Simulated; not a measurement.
Species: C₃H₁₁GaO, charge 0, multiplicity 1. 
Structure (B3LYP-D3(BJ)/def2-TZVP minimum search):
```
Ga
C 1 1.9911
H 2 1.0915 1 111.42
H 2 1.0915 3 108.40 1 122.96
H 2 1.0933 3 107.56 4 116.02
C 1 2.0028 2 119.38 3 -39.17
H 6 1.0930 1 112.26 2 164.72
H 6 1.0932 7 108.60 1 124.17
H 6 1.0932 7 106.97 8 114.93
C 1 2.0028 2 119.38 3 160.38
H 10 1.0930 1 112.26 2 -164.72
H 10 1.0932 11 108.60 1 -124.17
H 10 1.0932 11 106.97 12 -114.93
O 1 2.2902 2 99.13 3 60.60
H 14 0.9653 1 107.79 2 122.67
H 14 0.9653 15 106.56 1 -115.48
```
Charge 0, spin multiplicity 1.

Property: vertical triplet-singlet gap (E(triplet) - E(singlet); each state is the SCF solution reached for its spin), in kcal/mol. Valence correlation only, unless marked. Open shells are spin-unrestricted. No spin-orbit coupling. Frozen are the shells of the preceding noble gas and the d and f shells that filled before the atom's block. Non-relativistic. CBS(X,Y): correlation extrapolated as X^-3; Hartree-Fock from the larger set. The bracket is a focal-point correction in the basis named.

```tsv
level	program	vertical triplet-singlet gap (kcal/mol)
HF/aug-cc-pVDZ	unnamed code	126.4
HF/aug-cc-pVTZ	unnamed code	125.1
HF/aug-cc-pVQZ	unnamed code	124.9
PBE/def2-TZVPD	unnamed code	117.8
```

Predict the RI-MP2/CBS(aug-cc-pVTZ,aug-cc-pVQZ)+[CCSD(T)-MP2]/aug-cc-pVTZ result.

136.7 kcal/mol, so PBE/def2-TZVPD differs from it by -18.9 kcal/mol.
